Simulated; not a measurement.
Cost and result for the atomization energy of C3H8ClFOSi (`CC(C)O[SiH](F)Cl`) (15 atoms, 14 bonds).

```csv
atom,x (Å),y (Å),z (Å)
C1,0.155,-1.158,-1.082
C2,0.420,-0.282,0.124
C3,1.864,0.148,0.232
O4,-0.377,0.905,0.038
Si5,-1.886,1.155,0.531
F6,-2.936,0.380,-0.376
Cl7,-2.163,0.453,2.429
H8,0.413,-0.625,-2.000
H9,0.759,-2.067,-1.028
H10,-0.896,-1.448,-1.135
H11,0.136,-0.821,1.036
H12,2.514,-0.725,0.323
H13,2.012,0.783,1.107
H14,2.158,0.710,-0.658
H15,-2.172,2.591,0.460
```

Charge 0, multiplicity 1. The structure was optimised at the PBE0-D4/def2-TZVP level. It is one conformer, not always the lowest. Program: an electronic-structure code. All runs use 2 threads of an AMD EPYC 7R13 on a shared host and a share of an NVIDIA H100 80 GB. Times are those of one run each, without the atoms' runs, and a repeat can differ threefold. Electronic energies, without spin–orbit coupling; frozen cores. CCSD(T)/CBS adds CCSD(T) − MP2 in def2-TZVPP to the MP2 limit, and its time is that of the two runs behind it. T1 = 0.011. B3LYP takes the VWN-RPA correlation (the form of Gaussian; ORCA's B3LYP/G).

CCSD(T)/CBS is a level of theory with its own doubt, some kJ/mol a heavy atom from the limit and from the frozen cores, so smaller differences don't rank the functionals.

```json
{"level": "PBE-D4/def2-TZVPP (with forces)", "functions": "351", "wall time": "2.6 s"}
{"level": "r2SCAN-D4/def2-TZVPP (with forces)", "functions": "351", "wall time": "2.9 s"}
{"level": "PBE0-D4/def2-TZVPP", "functions": "351", "wall time": "2.9 s"}
{"level": "ωB97X-V/def2-TZVPP", "functions": "351", "wall time": "3 s"}
{"level": "B2PLYP/def2-TZVPP", "functions": "351", "wall time": "3.2 s"}
{"level": "B3LYP-D4/def2-TZVPP (with forces)", "functions": "351", "wall time": "3.3 s"}
{"level": "ωB97M-V/def2-TZVPP (with forces)", "functions": "351", "wall time": "4.6 s"}
{"level": "MP2/def2-QZVPP", "functions": "665", "wall time": "4.9 s"}
{"level": "CCSD(T)/def2-TZVPP", "functions": "351", "wall time": "11 s"}
{"level": "CCSD(T)/CBS(def2)", "functions": "–", "wall time": "16 s"}
```

Task: What atomization energy does each give, and how far from CCSD(T)/CBS? (Best estimate.)

Result: The calculation gave: 
```json
{"level": "PBE-D4/def2-TZVPP (with forces)", "atomization (kJ/mol)": "6037.7", "difference from CCSD(T)/CBS": "71.8", "per bond": "5.1"}
{"level": "r2SCAN-D4/def2-TZVPP (with forces)", "atomization (kJ/mol)": "5970.0", "difference from CCSD(T)/CBS": "4.1", "per bond": "0.3"}
{"level": "PBE0-D4/def2-TZVPP", "atomization (kJ/mol)": "5951.7", "difference from CCSD(T)/CBS": "-14.2", "per bond": "-1.0"}
{"level": "ωB97X-V/def2-TZVPP", "atomization (kJ/mol)": "5967.7", "difference from CCSD(T)/CBS": "1.8", "per bond": "0.1"}
{"level": "B2PLYP/def2-TZVPP", "atomization (kJ/mol)": "5885.6", "difference from CCSD(T)/CBS": "-80.3", "per bond": "-5.7"}
{"level": "B3LYP-D4/def2-TZVPP (with forces)", "atomization (kJ/mol)": "5932.7", "difference from CCSD(T)/CBS": "-33.2", "per bond": "-2.4"}
{"level": "ωB97M-V/def2-TZVPP (with forces)", "atomization (kJ/mol)": "5972.4", "difference from CCSD(T)/CBS": "6.5", "per bond": "0.5"}
{"level": "MP2/def2-QZVPP", "atomization (kJ/mol)": "6021.0", "difference from CCSD(T)/CBS": "55.1", "per bond": "3.9"}
{"level": "CCSD(T)/def2-TZVPP", "atomization (kJ/mol)": "5814.7", "difference from CCSD(T)/CBS": "-151.2", "per bond": "-10.8"}
{"level": "CCSD(T)/CBS(def2)", "atomization (kJ/mol)": "5965.9", "difference from CCSD(T)/CBS": "0.0", "per bond": "0.0"}
```

From PBE to PBE0 (25 % exact exchange), in def2-TZVPP and without D4, the atomization energy moves by −80.7 kJ/mol: exact exchange takes away binding that semilocal exchange gives to molecules. In def2-TZVPP, CCSD(T) changes the Hartree–Fock value by +1354.2 kJ/mol (the triples alone add +79.3 kJ/mol) and MP2 changes it by +1470.1 kJ/mol; breaking electron pairs costs correlation energy, which Hartree–Fock lacks. The D4 term adds +57.7 kJ/mol with B3LYP and +30.9 kJ/mol with PBE0; it sums over pairs of atoms, weighted by their polarisabilities, and B3LYP, whose exchange is more repulsive, gets the larger term.
